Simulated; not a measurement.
Computed with an electronic-structure code on PBE0-D4/def2-TZVP structures; ΔE is electronic, products minus reactants. CCSD(T)/CBS adds triple-zeta CCSD(T) − MP2 to the extrapolated MP2 energy (def2 sets, frozen cores). This one scheme is used for every species. Functionals use def2-TZVPP. Elements past krypton have def2 core potentials. For I outer-core shells are correlated without core-valence functions, which leaves a few kJ/mol of doubt a bond.

Reaction (ligand exchange at the Al–C bond): `[CH3][Al]([CH3])[Cl]` + HI → `[CH3][Al]([Cl])[I]` + CH₄

```tsv
species	BLYP energy (Eh)
`[CH3][Al]([CH3])[Cl]`	-782.54379
HI	-298.25099
`[CH3][Al]([Cl])[I]`	-1040.34991
CH₄	-40.50161
```

Problem. Work out ΔE.

Solution. ΔE = (-1040.34991) + (-40.50161) − (-782.54379) − (-298.25099) = -0.05674 Eh = -149.0 kJ/mol. CCSD(T)/CBS gives -162.2 kJ/mol.

Largest T1 diagnostic among the species: 0.009.

From r2SCAN to r2SCAN0 (25 % exact exchange), in def2-TZVPP and without D4, ΔE moves by −3.0 kJ/mol. Leaving LDA and LC-ωPBE aside and taking each functional with its dispersion term where it has one, the values, not all of them listed here, spread over 13.3 kJ/mol, from BHLYP-D4 to BLYP-D4. LDA lies +5.3 kJ/mol from PBE without D4.

Wall times of runs on species here (2 to 10 atoms): BLYP-D4/def2-TZVPP single point (4 runs), 0.25 to 3.4 s each; BHLYP-D4/def2-TZVPP single point (4 runs), 0.25 to 5.5 s each; PBE0-D4/def2-TZVP relaxation (4 runs), 0.85 to 31 s each; PBE0-D4/def2-TZVP vibrational analysis (4 runs), 1.7 s to 3.2 min each. They ran on 2 threads (processor not recorded). The program was a development build.
